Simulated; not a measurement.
Harmonic frequencies (cm⁻¹) at PBE0-D4/def2-TZVP from the program: 74, 178, 250, 270, 350, 394, 464, 480, 540, 570, 698, 881, 942, 944, 1044, 1114, 1160, 1213, 1230, 1343, 1400, 1464, 1487, 1498, 2012, 3015, 3033, 3066, 3107, 3134.

**Question.** Which molecule is it?
A. `C[C]1(F)C[O][GaH]1`
B. `C[BH][AlH][OH]`
C. `O=C1C[SiH]1[SiH3]`
D. `[BH2][GeH2][CH3]`

**Answer.** A.

Wall-clock times of runs on species here: PBE0-D4/def2-TZVP vibrational analysis (4 runs), 76 s to 2.8 min each. They ran on 2 to 4 threads of various AMD EPYC, Arm Neoverse and Intel Xeon processors (where recorded), plus one NVIDIA H100 GPU for one of the runs. Some shared hosts and GPUs; development build.
